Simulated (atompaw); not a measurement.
## Before and after: PAW (atompaw) potential for Fr (Z = 87)

```
Element                 : francium
Generator               : atompaw 4.2.0.5
Type                    : PAW
Functional              : PBEsol
Relativity              : scalar-relativistic
Frozen core             : [Xe] 4f14 5d10
Valence charge          : 9
Reference configuration : 6s2 6p6 7s1 7p0
Partial waves           : 6s (bound): rc 1.90 bohr; 7s (bound): rc 2.40 bohr; 6p (bound): rc 3.00 bohr; 7p (bound, empty): rc 3.00 bohr; 6d channel at 0.5 Ry: rc 3.00 bohr; 6d channel at 0.8 Ry: rc 3.00 bohr
Local potential         : ultrasoft scheme with l = 3 at 0 Ry, radius 2.70 bohr
Core correction         : smooth core density matched at 3.00 bohr
Augmentation charge     : besselshape compensation charge, radius 2.70 bohr; PAW radius 3.00 bohr; waves and projectors: custom polynom vanderbiltortho
```

All-electron outer shells of the reference configuration (PBEsol, scalar-relativistic, ld1.x):

```
shell  level (eV)  outermost node (bohr)  outermost maximum (bohr)
   5d      -57.61                   0.47                      0.90
   6s      -28.53                   0.88                      1.58
   6p      -12.24                   1.01                      1.93
   7s       -2.17                   2.12                      4.58
   7p       -0.58                   2.81                      6.92
```

Change: augmentation besselshape compensation charge, radius 2.70 bohr; PAW radius 3.00 bohr; waves and projectors: custom rrkj vanderbiltortho.

Cutoffs: the cutoffs (Ry, on a coarse ladder) from which the occupation-weighted sum of valence levels, in a spherical-Bessel basis at the reference potential, stays within 10 and 1 mRy of its value at 400 Ry; they do not see the model core or the augmentation charge, which bear on the density cutoff.

**Question.** What does the change do?

**Answer.** The potential gets neither clearly harder nor softer (15 Ry and 30 Ry → 21 Ry and 21 Ry); a bound ghost appears in p, which as a rule spoils a file.

| quantity | base | changed |
| --- | --- | --- |
| cutoff, loose | 15 Ry | 21 Ry |
| cutoff, tight | 30 Ry | 21 Ry |
| loose cutoff by channel (10 mRy a level) | s 15 Ry, p 6 Ry | s 6 Ry, p 6 Ry |
| bound ghosts | none | p |
| s: phases at 3.00 bohr within 0.05 rad from the reference energy up to (Ry; the scan ends near 5) | 0.7 | 1.0 |
| p: phases at 3.00 bohr within 0.05 rad from the reference energy up to (Ry; the scan ends near 5) | 2.0 | 1.8 |
| d: phases at 3.00 bohr within 0.05 rad from the reference energy up to (Ry; the scan ends near 5) | 3.7 | 3.6 |
| lowest overlap eigenvalue by channel | s 0.18, p 0.80, d 0.83 | s 0.15, p 0.05, d 0.81 |

 A true bound ghost makes a file unfit for plane-wave use even where its test errors are small: the radial tests pick states by their node count and pass the ghost by. The cutoffs see the waves, projectors and local potential, not the compensation charge or the core.

Cost: of two timed runs behind this, the shorter took 26 s of wall time and the longer 27 s, on one thread (processor not recorded).
